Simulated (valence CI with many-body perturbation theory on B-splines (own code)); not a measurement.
E1 transitions of Lv XXXIV

Level of theory: valence CI with perturbative core correlation (CI+MBPT): five valence electrons over a frozen Dirac-Fock core [Xe] 4f14 5d10, radial functions for each j: 7 s, 7 p, 7 d, 7 f, 4 g, 2 h, with the one-electron correlation potential Σ1, the two-electron term Σ2, the three-electron term Σ3, Breit, model QED; selected CI, second order for the rest (own B-spline code, finite nucleus).

No measured spectrum was set against this ion. As an estimate, large intervals hold to a few tenths of a per cent, small ones and those within an open d or f shell to about a per cent. Among the levels kept, up to 1000 cm⁻¹ of a level comes from second order outside the variational space, and about a tenth of that is noise between levels of different J, which matters for small intervals. The start configuration was taken from a lighter ion of the sequence.

Lines 51 to 100 of 546 in falling wavelength, among levels below 319170 cm⁻¹, chosen from the strongest by gf and those to the six lowest levels. Wavelengths and rates use the calculated energies. Electric multipoles are in the length gauge, E1 and E2 with the static RPA response of the core. Weak lines are less certain than strong ones. Lines between different terms over intervals too small for the method are left out, as are lines whose strength nearly cancels. Where a level lies close to another of its J and parity, the split of strength between their lines is uncertain. The highest levels of a list are the least certain.

Levels are named by their leading jj configuration (3d3/2^4 stands for four electrons in 3d with j = 3/2), which in mixed levels can hold well under half, so a name can repeat and another be missing. Letters in brackets count levels of one name in rising energy.

```csv
λ vac (Å),Upper,Lower,A (s⁻¹),S (a.u.) with core polarisation,S without
1633,(5f5/2^2 5f7/2^2 6s) J=7/2 [c],(5f5/2^3 5f7/2^2) J=9/2 [f],6.66e+03,1.15e-04,1.69e-04
1595,(5f5/2^2 5f7/2^3) J=7/2 [b],(5f5/2^3 5f7/2 6s) J=5/2 [d],4.69e+03,7.52e-05,1.11e-04
1588,(5f5/2^2 5f7/2^2 6s) J=13/2 [c],(5f5/2^3 5f7/2^2) J=13/2 [e],3.91e+03,1.08e-04,1.59e-04
1567,(5f5/2^3 5f7/2^2) J=9/2 [a],(5f5/2^4 6s) J=7/2,3.96e+02,7.52e-06,1.12e-05
1541,(5f5/2^3 5f7/2 6s) J=5/2 [b],(5f5/2^4 5f7/2) J=3/2 [b],1.71e+04,1.85e-04,2.69e-04
1526,(5f5/2^2 5f7/2^3) J=9/2 [g],(5f5/2^3 5f7/2 6s) J=7/2 [e],3.24e+03,5.68e-05,8.39e-05
1520,(5f5/2^2 5f7/2^2 6s) J=9/2 [e],(5f5/2^3 5f7/2^2) J=11/2 [f],3.27e+03,5.67e-05,8.40e-05
1513,(5f5/2^2 5f7/2^2 6s) J=15/2 [c],(5f5/2^3 5f7/2^2) J=13/2 [e],3.14e+03,8.59e-05,1.27e-04
1511,(5f5/2^2 5f7/2^3) J=15/2 [b],(5f5/2^3 5f7/2 6s) J=17/2,2.17e+03,5.91e-05,8.72e-05
1504,(5f5/2^2 5f7/2^2 6s) J=13/2 [d],(5f5/2^3 5f7/2^2) J=11/2 [f],1.04e+04,2.45e-04,3.60e-04
1502,(5f5/2^2 5f7/2^2 6s) J=5/2 [c],(5f5/2^3 5f7/2^2) J=3/2 [d],6.00e+03,6.02e-05,9.00e-05
1502,(5f5/2^2 5f7/2^3) J=11/2 [d],(5f5/2^3 5f7/2 6s) J=11/2 [c],3.92e+03,7.86e-05,1.18e-04
1501,(5f5/2^2 5f7/2^2 6s) J=11/2 [d],(5f5/2^3 5f7/2^2) J=11/2 [f],5.08e+03,1.02e-04,1.49e-04
1499,(5f5/2^2 5f7/2^2 6s) J=9/2 [d],(5f5/2^3 5f7/2^2) J=9/2 [f],3.56e+03,5.92e-05,8.55e-05
1493,(5f5/2^2 5f7/2^2 6s) J=11/2 [f],(5f5/2^2 5f7/2^3) J=11/2 [a],5.32e+03,1.05e-04,1.54e-04
1474,(5f5/2^3 6s^2) J=5/2,(5f5/2^3 5f7/2 6s) J=3/2 [b],7.62e+03,7.22e-05,1.04e-04
1454,(5f5/2^2 5f7/2^2 6s) J=9/2 [b],(5f5/2^3 5f7/2^2) J=11/2 [e],3.72e+03,5.64e-05,8.36e-05
1445,(5f5/2^3 5f7/2 6s) J=5/2 [f],(5f5/2^3 5f7/2^2) J=7/2 [c],1.27e+04,1.13e-04,1.67e-04
1438,(5f5/2^3 5f7/2 6s) J=9/2 [d],(5f5/2^3 5f7/2^2) J=9/2 [a],3.72e+03,5.46e-05,8.01e-05
1436,(5f5/2^2 5f7/2^2 6s) J=17/2 [a],(5f5/2^3 5f7/2^2) J=15/2 [c],2.13e+03,5.61e-05,8.45e-05
1429,(5f5/2^2 5f7/2^2 6s) J=11/2 [d],(5f5/2^3 5f7/2^2) J=9/2 [f],3.18e+03,5.49e-05,8.18e-05
1423,(5f5/2^2 5f7/2^2 6s) J=5/2 [b],(5f5/2^3 5f7/2^2) J=7/2 [e],9.29e+03,7.93e-05,1.18e-04
1410,(5f5/2^3 5f7/2 6s) J=9/2 [a],(5f5/2^4 5f7/2) J=11/2 [a],1.21e+04,1.67e-04,2.46e-04
1400,(5f5/2^2 5f7/2^2 6s) J=11/2 [a],(5f5/2^3 5f7/2^2) J=13/2 [c],3.91e+03,6.36e-05,9.34e-05
1392,(5f5/2^2 5f7/2^2 6s) J=13/2 [e],(5f5/2^3 5f7/2^2) J=11/2 [f],5.49e+03,1.02e-04,1.49e-04
1388,(5f5/2^3 5f7/2 6s) J=9/2 [e],(5f5/2^4 5f7/2) J=7/2 [c],7.61e+03,1.00e-04,1.46e-04
1378,(5f5/2^3 5f7/2 6s) J=11/2 [e],(5f5/2^3 5f7/2^2) J=11/2 [b],4.53e+03,7.02e-05,1.06e-04
1378,(5f5/2^2 5f7/2^2 6s) J=3/2 [c],(5f5/2^3 5f7/2^2) J=3/2 [d],2.56e+04,1.32e-04,1.93e-04
1374,(5f5/2^2 5f7/2^2 6s) J=15/2 [d],(5f5/2^3 5f7/2^2) J=13/2 [e],1.59e+04,3.25e-04,4.74e-04
1360,(5f5/2^2 5f7/2^3) J=15/2 [b],(5f5/2^3 5f7/2 6s) J=15/2 [a],3.93e+03,7.81e-05,1.18e-04
1359,(5f5/2^2 5f7/2^2 6s) J=11/2 [a],(5f5/2^3 5f7/2^2) J=13/2 [b],9.58e+03,1.42e-04,2.07e-04
1353,(5f5/2^3 5f7/2 6s) J=5/2 [b],(5f5/2^4 5f7/2) J=5/2 [b],5.11e+04,3.75e-04,5.49e-04
1349,(5f5/2^2 5f7/2^3) J=9/2 [d],(5f5/2^3 5f7/2 6s) J=11/2 [c],5.46e+03,6.61e-05,9.85e-05
1331,(5f5/2^2 5f7/2^2 6s) J=7/2 [e],(5f5/2^3 5f7/2^2) J=9/2 [f],1.01e+04,9.44e-05,1.41e-04
1318,(5f5/2^3 5f7/2 6s) J=9/2 [f],(5f5/2^3 5f7/2^2) J=11/2 [c],8.94e+03,1.01e-04,1.50e-04
1297,(5f5/2^3 5f7/2^2) J=5/2 [c],(5f5/2^4 6s) J=3/2,1.28e+04,8.25e-05,1.23e-04
1294,(5f5/2^2 5f7/2^3) J=15/2 [c],(5f5/2^3 5f7/2 6s) J=15/2 [b],7.16e+03,1.22e-04,1.85e-04
1293,(5f5/2^2 5f7/2^3) J=5/2 [d],(5f5/2^3 5f7/2 6s) J=7/2 [c],8.38e+03,5.37e-05,8.07e-05
1285,(5f5/2^2 5f7/2^2 6s) J=13/2 [b],(5f5/2^3 5f7/2^2) J=15/2 [c],5.08e+03,7.45e-05,1.09e-04
1280,(5f5/2^3 5f7/2^2) J=5/2 [d],(5f5/2^4 6s) J=5/2,1.59e+04,9.86e-05,1.47e-04
1273,(5f5/2^2 5f7/2^3) J=5/2 [e],(5f5/2^3 5f7/2 6s) J=5/2 [c],1.01e+04,6.15e-05,9.21e-05
1270,(5f5/2^2 5f7/2^2 6s) J=11/2 [c],(5f5/2^3 5f7/2^2) J=13/2 [d],1.54e+04,1.87e-04,2.78e-04
1270,(5f5/2^2 5f7/2^3) J=11/2 [e],(5f5/2^3 5f7/2 6s) J=11/2 [c],5.86e+03,7.11e-05,1.06e-04
1258,(5f5/2^3 5f7/2 6s) J=5/2 [d],(5f5/2^4 5f7/2) J=3/2 [b],2.68e+04,1.58e-04,2.34e-04
1254,(5f5/2^2 5f7/2^3) J=9/2 [e],(5f5/2^3 5f7/2 6s) J=11/2 [c],5.87e+03,5.71e-05,8.62e-05
1253,(5f5/2^3 5f7/2 6s) J=7/2 [d],(5f5/2^3 5f7/2^2) J=9/2 [a],7.39e+03,5.74e-05,8.55e-05
1248,(5f5/2^2 5f7/2^2 6s) J=1/2 [b],(5f5/2^3 5f7/2^2) J=3/2 [d],4.53e+04,8.68e-05,1.29e-04
1242,(5f5/2^2 5f7/2^2 6s) J=13/2 [c],(5f5/2^3 5f7/2^2) J=13/2 [d],5.82e+03,7.71e-05,1.15e-04
1240,(5f5/2^2 5f7/2^3) J=7/2 [g],(5f5/2^3 5f7/2 6s) J=9/2 [d],8.62e+03,6.49e-05,9.65e-05
1238,(5f5/2^3 5f7/2 6s) J=9/2 [f],(5f5/2^3 5f7/2^2) J=11/2 [b],7.74e+03,7.26e-05,1.05e-04
```

The run behind this needed 40 min on one thread of Arm Neoverse N1. The host was shared with other jobs.
